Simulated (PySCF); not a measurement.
# Am⁷⁶⁺ (americium, charge +76) across methods

[Ar] 3d1, 2D determinant. Calculation: PySCF 2.14, in an even-tempered Gaussian basis (16 s from 26 bohr⁻², ratio 2.5; 13 p from 34 bohr⁻², ratio 2.5; 7 d from 34 bohr⁻², ratio 2.5; 4 f from 120 bohr⁻², ratio 2.7; 3 g from 180 bohr⁻², ratio 2.7); scalar relativity by spin-free X2C-1e.

```csv
method,E (hartree),mean ε 3p α (eV),mean ε 3p β (eV),mean ε 3d α (eV),Σ⟨r²⟩ (bohr²),⟨S²⟩
PBE,-23342.73,-10586.0,-10577.4,-9726.0,0.2118,0.750
LDA,-23324.75,-10582.7,-10573.9,-9721.2,0.2119,0.750
PBE0,-23341.75,-10609.8,-10598.8,-9749.5,0.2118,0.750
PBEsol,-23335.10,-10584.3,-10575.6,-9723.5,0.2118,0.750
TPSS,-23342.65,-10588.3,-10579.5,-9727.3,0.2118,0.750
r2SCAN,-23341.85,-10595.7,-10585.6,-9734.0,0.2118,0.750
UHF,-23337.88148,-10679.0,-10660.8,-9818.7,0.2118,0.750
```

Spin-orbit coupling, absent here, splits the open shell strongly.
